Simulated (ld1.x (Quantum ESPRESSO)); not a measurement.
Pseudopotential generation for tantalum: PAW, PBEsol, scalar-relativistic.

ld1.x (Quantum ESPRESSO) 7.5 input, shortened:

```
&input
   title='Ta', zed=73., rel=1, dft='PBESOL', iswitch=3,
   config='[Xe] 4f14 5d3 6s2 6p0'
 /
 &inputp
   pseudotype=3, lpaw=.true., tm=.true., lloc=-1, rcloc=1.65,
   nlcc=.true., new_core_ps=.true., rcore=0.45,
   which_augfun='BESSEL', rmatch_augfun=0.65
 /
8
5S  1  0   2.00   0.00  1.40  1.65  0.0
6S  2  0   2.00   0.00  1.40  1.65  0.0
5P  2  1   6.00   0.00  1.75  2.15  0.0
6P  3  1   0.00   0.00  1.75  2.15  0.0
5D  3  2   3.00   0.00  1.85  1.95  0.0
5D  3  2   0.00   4.55  1.85  1.95  0.0
4F  4  3  14.00   0.00  0.60  0.75  0.0
4F  4  3   0.00   2.55  0.60  0.75  0.0
 &test
   configts(1)='4f14 5s2 5p6 5d3 6s2 6p0'
 /
```

What the tests gave:

```json
{
 "Configuration tests": "test run stopped at test 5 of 7 (negative rho)",
 "Lowest eigenvalue of the overlap operator": "-0.97 (s channel); it is negative, so in a basis up to 400 Ry S is not positive definite and the file is unfit for use"
}
```

The ghost test of this file was not conclusive. Its overlap operator is not positive definite in a basis up to 400 Ry (lowest eigenvalue s -0.97, p -0.18, d -0.01), so the file is unfit for use: the generalised eigenproblem breaks down once the basis is large enough, and its test numbers describe a broken file.

Generation and tests took about 3.9 s on one core of a shared server CPU.
